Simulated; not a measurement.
Q: The francium ion Fr42+, 45 electrons, occupied as [Kr] 4d9. Calculated with a radial shooting solver on a logarithmic mesh with Libxc functionals: scalar-relativistic Kohn-Sham, LB94 model potential, spin-polarised, spherical densities, finite nucleus; open shells are filled with parallel spins first (spin-orbit coupling, left out, can overturn this in heavy ions); Fermi nuclear charge, rms radius 5.6951 fm. Some entries of the table are withheld. Estimate them.

orbital,occ.,eigenvalue (hartree),r(max) (bohr),<r^2> (bohr^2)
1s down,1,-3803.551,0.008947,0.0003048
1s up,1,-3803.549,0.008947,0.0003048
2s up,1,-753.0463,0.05248,0.004586
2s down,1,-753.0319,0.05248,0.004586
2p up,3,-647.6958,0.04422,0.003992
2p down,3,-647.6855,0.04422,0.003991
3s up,1,-237.4041,0.1479,0.02900
3s down,1,-237.3910,0.1479,0.02901
3p up,3,-207.5883,0.1491,0.03033
3p down,3,-207.5754,0.1492,0.03034
3d up,5,-179.7460,0.1216,0.02505
3d down,5,-179.7176,0.1216,0.02506
4s up,1,-102.3372,0.3198,0.1216
4s down,1,-102.2712,0.3197,0.1216
4p up,3,-91.74427,(1),0.1343
4p down,3,-91.67521,(2),0.1343
4d up,5,(3),0.3313,0.1364
4d down,4,(4),0.3312,0.1364
5s up,0,-56.96304,0.5887,0.3713
5s down,0,-56.92376,0.5888,0.3716
5p up,0,(5),0.6211,0.4112
5p down,0,(6),0.6212,0.4115

A: 
(1) 4p up r(max) (bohr): 0.3351
(2) 4p down r(max) (bohr): 0.3350
(3) 4d up eigenvalue (hartree): -80.87998
(4) 4d down eigenvalue (hartree): -80.81528
(5) 5p up eigenvalue (hartree): -52.31526
(6) 5p down eigenvalue (hartree): -52.27861

Run time: the calculation behind this needed 0.3 s (wall time) on one thread (processor not recorded).
